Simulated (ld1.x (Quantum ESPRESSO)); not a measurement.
## Logarithmic derivatives: beryllium, PAW

- Element: beryllium (Be)
- Generator: ld1.x (Quantum ESPRESSO) 7.5
- Type: PAW
- Functional: LDA (PZ)
- Relativity: non-relativistic
- Frozen core: none
- Valence charge: 4
- Reference configuration: 1s2 2s2 2p0
- Partial waves: 1s (bound): rcut 0.65, rcutus 0.75 bohr; 2s (bound): rcut 0.65, rcutus 0.75 bohr; 2p (bound, empty): rcut 3.45, rcutus 4.35 bohr; 2p channel at 0.2 Ry: rcut 3.45, rcutus 4.35 bohr; 3d channel at 0.45 Ry: rcut 3.65, rcutus 3.95 bohr; 3d channel at 1.6 Ry: rcut 3.65, rcutus 3.95 bohr
- Local potential: all-electron potential smoothed inside 1.95 bohr (lloc = -2)
- Core correction: none
- Augmentation charge: BESSEL, radius 0.75 bohr

The phase is arctan(r·u′/u) with u = r·R(r), unwrapped; energies in Ry, scanned from -10 to 5 Ry. A pole is an energy at which the radial function vanishes at the test radius. The pseudo phase is shifted by a multiple of π to meet the all-electron one at the reference energy, and phase errors are pseudo minus all-electron; the curves can meet again beyond the range given. Levels narrower than the energy grid can be missing from the lists of poles.

```tsv
channel	radius (bohr)	reference energy (Ry)	poles, all-electron	poles, pseudo	unbroken range about the reference energy with phases within 0.05 rad	phase error 1 Ry above the reference energy (rad)
s	4.69	-0.41	-0.33, 1.34, 4.06	-0.33, 1.35, 4.09	below 2.4	+0.003
p	4.69	-0.15	-0.02, 1.40, 3.79	-0.02, 0.90, 3.91	below 0.4	-0.269
d	4.69	0.45	0.92, 2.89	0.91, 2.70, 4.53	below 2.8	-0.000
```

Phases in the s channel:

| E (Ry) | all-electron | pseudo |
| --- | --- | --- |
| -10.00 | 1.503 | 1.503 |
| -9.76 | 1.502 | 1.502 |
| -9.52 | 1.501 | 1.501 |
| -9.28 | 1.500 | 1.500 |
| -9.04 | 1.499 | 1.499 |
| -8.80 | 1.498 | 1.498 |
| -8.56 | 1.497 | 1.497 |
| -8.32 | 1.496 | 1.496 |
| -8.08 | 1.495 | 1.495 |
| -7.84 | 1.494 | 1.494 |
| -7.60 | 1.492 | 1.492 |
| -7.36 | 1.491 | 1.491 |
| -7.12 | 1.490 | 1.490 |
| -6.88 | 1.488 | 1.488 |
| -6.64 | 1.487 | 1.487 |
| -6.40 | 1.485 | 1.485 |
| -6.16 | 1.483 | 1.483 |
| -5.92 | 1.482 | 1.482 |
| -5.68 | 1.480 | 1.480 |
| -5.44 | 1.478 | 1.478 |
| -5.20 | 1.475 | 1.475 |
| -4.96 | 1.473 | 1.473 |
| -4.72 | 1.470 | 1.470 |
| -4.48 | 1.468 | 1.468 |
| -4.24 | 1.464 | 1.464 |
| -4.00 | 1.461 | 1.461 |
| -3.76 | 1.458 | 1.458 |
| -3.52 | 1.453 | 1.453 |
| -3.28 | 1.449 | 1.449 |
| -3.04 | 1.444 | 1.444 |
| -2.80 | 1.438 | 1.438 |
| -2.56 | 1.431 | 1.431 |
| -2.32 | 1.423 | 1.423 |
| -2.08 | 1.414 | 1.414 |
| -1.84 | 1.402 | 1.402 |
| -1.60 | 1.387 | 1.387 |
| -1.36 | 1.368 | 1.368 |
| -1.12 | 1.339 | 1.339 |
| -0.88 | 1.288 | 1.288 |
| -0.64 | 1.145 | 1.145 |
| -0.40 | -1.280 | -1.280 |
| -0.16 | -1.771 | -1.771 |
| 0.08 | -1.968 | -1.968 |
| 0.32 | -2.494 | -2.493 |
| 0.56 | -3.990 | -3.987 |
| 0.80 | -4.470 | -4.469 |
| 1.04 | -4.618 | -4.617 |
| 1.28 | -4.696 | -4.695 |
| 1.52 | -4.753 | -4.752 |
| 1.76 | -4.810 | -4.808 |
| 2.00 | -4.884 | -4.881 |
| 2.24 | -5.029 | -5.019 |
| 2.48 | -5.589 | -5.528 |
| 2.72 | -7.224 | -7.173 |
| 2.96 | -7.604 | -7.591 |
| 3.20 | -7.717 | -7.711 |
| 3.44 | -7.775 | -7.770 |
| 3.68 | -7.812 | -7.808 |
| 3.92 | -7.840 | -7.837 |
| 4.16 | -7.864 | -7.861 |
| 4.40 | -7.888 | -7.883 |
| 4.64 | -7.913 | -7.908 |
| 4.88 | -7.945 | -7.937 |

Cost: the calculation behind this needed 0.93 s on one thread (processor not recorded).
